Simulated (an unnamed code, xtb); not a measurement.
One start relaxed at several levels (xtb for GFN2-xTB, else the unnamed code in def2-TZVP with def2 ECPs; the unnamed code runs unrestricted): Hf(OH)4 (intended: bonds 4 Hf–O, 4 H–O), every atom displaced at random, sigma 0.10 A.

```xyz
9

Hf     0.3349     0.2447    -0.0907
O      0.0043     0.2991    -2.0581
H     -0.6826     0.6828    -1.9711
O      0.6913     1.4074     1.0903
H     -0.3194     1.7282     1.4949
O     -1.4681    -0.5080     0.2923
H     -1.9406    -1.5102     0.0370
O      1.4101    -1.3692     0.2355
H      1.9703    -0.9746     0.9700
```
Charge 0, spin multiplicity 3.

Bonds are judged by distance (1.2 times the sum of covalent radii, 1.32 for bridging hydrogen, 1.5 where pieces are held stiffly; atoms across a flat four-ring of two O, N, S or halogen bridges, and doubly bridged s-block atoms, are not joined). This rule also counts the four hydroxyl H atoms as joined to Hf in the structure before displacement and at the GFN2-xTB end. These Hf–H contacts are not chemical bonds; "lost Hf–H" means only that they lengthen past the cutoff.

The multiplicity alone is fixed; the levels may sit in different spatial states.

| level | first stationary point | lowering from it (kcal/mol) | final structure | point group | Hf–O bonds (Å) | O–H bonds (Å) | lowest mode (cm⁻¹) | rough cost (core-s, shared machine) |
|---|---|---|---|---|---|---|---|---|
| GFN2-xTB | minimum | 0.0 | same bonds | C2 | 1.899 to 1.911 | 0.964 to 0.966 | 55 | - |
| PBE | minimum | 0.0 | lost Hf–H, Hf–H, Hf–H, Hf–H (bonds: 4 Hf–O, 4 H–O) | C2 | 1.935 to 2.159 | 0.962 to 0.980 | 28 | 1000 |
| PBE0 | minimum | 0.0 | lost Hf–H, Hf–H, Hf–H, Hf–H (bonds: 4 Hf–O, 4 H–O) | C2 | ? | ? | 70 | 1000 |

### Question
Estimate the withheld PBE0 entries.

### Answer

- PBE0, Hf–O bonds (Å): 1.923 to 2.145
- PBE0, O–H bonds (Å): 0.951 to 0.963

Spin–orbit coupling is left out, which matters for heavy atoms. The multiplicity was held at 3; other spin states were not computed. Hf(OH)4 is a d⁰ Hf(IV) compound with a closed-shell singlet ground state, so these bond lengths belong to an excited triplet.
GFN2-xTB: This xTB method has no spin polarisation; the multiplicity only sets the occupations.
PBE: Another start of this set ends 1.81 kcal/mol lower at this level (same bonds; that end against this one: sorted bond angles differing by up to 15°; H–O–Hf–O torsions 7/8/17/37/38° against 58/64/66/71°).
PBE: At the end point <S²> = 2.00.
PBE0: At the end point <S²> = 2.01.
